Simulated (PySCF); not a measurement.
C2F3O2, charge -1, singlet, geometry from GFN2-xTB (a state made from the parent by changing its charge) (in this run its highest filled SCF level lies above zero, so its values depend strongly on the basis, on diffuse functions most of all); PBE/6-31G (PySCF).

A correct input:

The PySCF input:
```python
from pyscf import gto, scf, dft

mol = gto.M(
    atom='''
O     1.461010   -1.261028    0.188222
C     1.116655   -0.104843    0.011340
O     1.705312    0.948735   -0.156924
C    -0.527272    0.059316   -0.004950
F    -1.123087   -0.415848    1.120731
F    -0.967245    1.336656   -0.122994
F    -1.117098   -0.612862   -1.029817
''',
    basis='6-31g',
    charge=-1,
    spin=0,
    verbose=4,
)

mf = dft.RKS(mol)
mf.xc = 'pbe'
mf.kernel()
```

It converges to -525.58706 Eh.

Edit:
```diff
 mf = dft.RKS(mol)
-mf.xc = 'pbe'
+mf.xc = 'pbe,'
 mf.kernel()
```

### Question
Predict the outcome of the edited job.

### Answer
A comma was put behind the name, which keeps the exchange part alone. The run ends without an error, but with the wrong result: -523.63952 Eh against -525.58706 Eh for the correct input (1222.1 kcal/mol). Signs: functional in use pbe, in place of pbe.

Edit:
```diff
 mf = dft.RKS(mol)
-mf.xc = 'pbe'
+mf.xc = ',pbe'
 mf.kernel()
```

### Question
Predict the outcome of the edited job.

### Answer
A comma was put ahead of the name, which keeps the correlation part alone. The run ends without an error, but with the wrong result: -469.65701 Eh against -525.58706 Eh for the correct input (55.93 Eh). Signs: functional in use ,pbe in place of pbe.
